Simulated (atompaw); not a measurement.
# Ra PAW (atompaw): all-electron and pseudo phase curves

* Element: radium
* Generator: atompaw 4.2.0.5
* Type: PAW
* Functional: PBE
* Relativity: non-relativistic
* Frozen core: [Xe] 4f14 5d10
* Valence charge: 10
* Reference configuration: 6s2 6p6 6d0 7s1.5 7p0 (charge +0.5)
* Partial waves: 6s (bound): rc 3.00 bohr; 7s (bound): rc 3.00 bohr; 6p (bound): rc 2.55 bohr; 7p (bound, empty): rc 3.00 bohr; 6d (bound, empty): rc 3.00 bohr; 6d channel at 0.25 Ry: rc 3.00 bohr
* Local potential: ultrasoft scheme with l = 3 at 0 Ry, radius 2.50 bohr
* Core correction: smooth core density matched at 2.85 bohr
* Augmentation charge: besselshape compensation charge, radius 2.20 bohr; PAW radius 3.00 bohr; waves and projectors: custom polynom2 7 10 vanderbiltortho

The phase is arctan(r·u′/u) with u = r·R(r), unwrapped; energies in Ry, scanned from -4 to 5 Ry. A pole is an energy at which the radial function vanishes at the test radius. The pseudo phase is shifted by a multiple of π to meet the all-electron one at the reference energy, and phase errors are pseudo minus all-electron; the curves can meet again beyond the range given. Levels narrower than the energy grid can be missing from the lists of poles.

Q: For each channel, where are the poles, and over which energies does the pseudopotential scatter like the atom?

A:

```json
{"channel": "s", "radius (bohr)": "3.02", "reference energy (Ry)": "-0.36", "poles, all-electron": "-1.99, 4.07", "poles, pseudo": "-1.99, 1.45", "unbroken range about the reference energy with phases within 0.05 rad": "below 0.3", "phase error 1 Ry above the reference energy (rad)": "-0.366"}
{"channel": "p", "radius (bohr)": "3.02", "reference energy (Ry)": "-0.22", "poles, all-electron": "-0.94", "poles, pseudo": "-1.30, -0.87", "unbroken range about the reference energy with phases within 0.05 rad": "-1.1 to 0.6", "phase error 1 Ry above the reference energy (rad)": "+0.066"}
{"channel": "d", "radius (bohr)": "3.02", "reference energy (Ry)": "-0.36", "poles, all-electron": "0.98", "poles, pseudo": "0.98", "unbroken range about the reference energy with phases within 0.05 rad": "below 2.8", "phase error 1 Ry above the reference energy (rad)": "+0.000"}
```

Note: ghost states, extra bound levels that the all-electron valence spectrum of the same l lacks: s at -211.8 eV, p at -94.2 eV, d at -64.1 eV, p at -17.0 eV. A true bound ghost makes a file unfit for plane-wave use.

Phases in the s channel:

| E (Ry) | all-electron | pseudo |
| --- | --- | --- |
| -4.00 | 1.346 | 1.339 |
| -3.52 | 1.305 | 1.297 |
| -3.04 | 1.209 | 1.199 |
| -2.56 | 0.497 | 0.472 |
| -2.08 | -1.519 | -1.520 |
| -1.60 | -1.687 | -1.690 |
| -1.12 | -1.767 | -1.769 |
| -0.64 | -1.845 | -1.845 |
| -0.16 | -1.959 | -1.960 |
| 0.32 | -2.196 | -2.244 |
| 0.80 | -2.898 | -3.631 |
| 1.28 | -3.966 | -4.595 |
| 1.76 | -4.365 | -4.891 |
| 2.24 | -4.518 | -5.275 |
| 2.72 | -4.599 | -6.449 |
| 3.20 | -4.650 | -7.319 |
| 3.68 | -4.688 | -7.564 |
| 4.16 | -4.718 | -7.672 |
| 4.64 | -4.745 | -7.736 |

The atompaw run behind this took 1.6 s of wall time on one thread (processor not recorded).
